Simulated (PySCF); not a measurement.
H2N, charge -1, singlet, geometry from GFN2-xTB (a state made from the parent by changing its charge) (in this run its highest filled SCF level lies above zero, so its values depend strongly on the basis, on diffuse functions most of all); WB97X/6-31G*, TDA run with PySCF.

A correct input:

The PySCF input:
```python
from pyscf import gto, scf, dft, tdscf

mol = gto.M(
    atom='''
N     0.00623569    0.14507572    0.03280017
H    -0.83228303   -0.47085954   -0.12395684
H     0.78863321   -0.54467052   -0.10564435
''',
    basis='6-31g*',
    charge=-1,
    verbose=4,
)

mf = dft.RKS(mol)
mf.xc = 'wb97x'
mf.kernel()
td = mf.TDA()
td.nstates = 5
td.kernel()
td.analyze()
```

It converges to -55.81843 Eh.

Edit:
```diff
 td.nstates = 5
+td.analyze()
 td.kernel()
-td.analyze()
```

What happens when this is run?

td.analyze() was called ahead of td.kernel(). The run stops with an error: `TypeError: unsupported operand type(s) for *: 'NoneType' and 'float'`.

Edit:
```diff
 ''',
-    basis='6-31g*',
+    basis='sto-3g',
     charge=-1,
```

What happens when this is run?

A minimal basis was used for excited states. The run ends without an error and gives excitation energies of 10.70, 11.23, 13.95, 16.38, 21.44 eV, where the correct input gives 4.64, 6.50, 7.39, 9.68, 11.40 eV.

Edit:
```diff
 td.nstates = 5
+td.max_cycle = 1
 td.kernel()
```

What happens when this is run?

td.max_cycle is too small. The run doesn't converge: `TD-SCF states [0, 1, 2, 3, 4] not converged.`.

Edit:
```diff
 td = mf.TDA()
-td.nstates = 5
+td.nstate = 5
 td.kernel()
```

What happens when this is run?

td.nstate is no attribute, so the default of three states ran. The run ends without an error and gives excitation energies of 4.64, 6.50, 7.39 eV, where the correct input gives 4.64, 6.50, 7.39, 9.68, 11.40 eV.
